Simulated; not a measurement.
Ionisation ladder of gadolinium, from Gd XLV to Gd LXIV. Each ion is in the ground configuration listed by NIST, and IE = E(next ion) - E(this ion), with E = 0 for the bare nucleus. Calculated with a radial shooting solver on a logarithmic mesh with Libxc functionals: Dirac Kohn-Sham, relativistic LDA (MacDonald-Vosko exchange, VWN5 correlation), spin-unpolarised, spherical densities, finite nucleus; open shells fill j = l - 1/2 first; Fermi nuclear charge, rms radius 5.1569 fm.

species    configuration  E (hartree)  IE, Delta-SCF (eV)  IE, NIST (eV)    kind  error (eV)
Gd XLV          [Ar] 3d2   -9602.5560              3542.9           3546  theory        -3.1
Gd XLVI         [Ar] 3d1   -9472.3554              3661.3           3660  theory        +1.3
Gd XLVII            [Ar]   -9337.8064              3980.2           3980  theory        +0.2
Gd XLVIII   [Ne] 3s2 3p5   -9191.5377              4083.9           4080  theory        +3.9
Gd XLIX     [Ne] 3s2 3p4   -9041.4567              4188.2           4191  theory        -2.8
Gd L        [Ne] 3s2 3p3   -8887.5432              4292.9           4294  theory        -1.1
Gd LI       [Ne] 3s2 3p2   -8729.7810              4585.2           4578  theory        +7.2
Gd LII      [Ne] 3s2 3p1   -8561.2778              4695.3           4693  theory        +2.3
Gd LIII         [Ne] 3s2   -8388.7281              4923.1           4914  theory        +9.1
Gd LIV          [Ne] 3s1   -8207.8083              5021.2           5025  theory        -3.8
Gd LV               [Ne]   -8023.2822             11268.8          11273  theory        -4.2
Gd LVI      [He] 2s2 2p5   -7609.1617             11554.8          11552  theory        +2.8
Gd LVII     [He] 2s2 2p4   -7184.5320             11842.6          11861  theory       -18.4
Gd LVIII    [He] 2s2 2p3   -6749.3232             12132.0          12147  theory       -15.0
Gd LIX      [He] 2s2 2p2   -6303.4804             13197.5          13183  theory       +14.5
Gd LX       [He] 2s2 2p1   -5818.4812             13513.0          13521  theory        -8.0
Gd LXI          [He] 2s2   -5321.8889             13950.4          13943  theory        +7.4
Gd LXII         [He] 2s1   -4809.2226             14191.3        14224.6  theory       -33.2
Gd LXIII            [He]   -4287.7007               57792        57783.9  theory        +8.3
Gd LXIV              1s1   -2163.8766               58882        59065.5  theory      -183.5

Reference values: NIST Atomic Spectra Database (exp. = measured, semi-emp. = semi-empirical, theory = theoretical value adopted there). The ionisation energy per charge of the ion left behind rises most, in proportion, at Gd LXIII ([He]), from 228.89 to 917.34 eV. Spin polarisation and multiplet splitting are left out, so open shells lie too high by an amount that depends on their filling.

Beside tabulated values, note that spin-unpolarised runs miss the spin-polarisation part of the exchange energy of open shells.

Run times: 20 timed runs behind this took 0.02 to 0.08 s of wall time each (median 0.05 s), on one thread (processor not recorded).
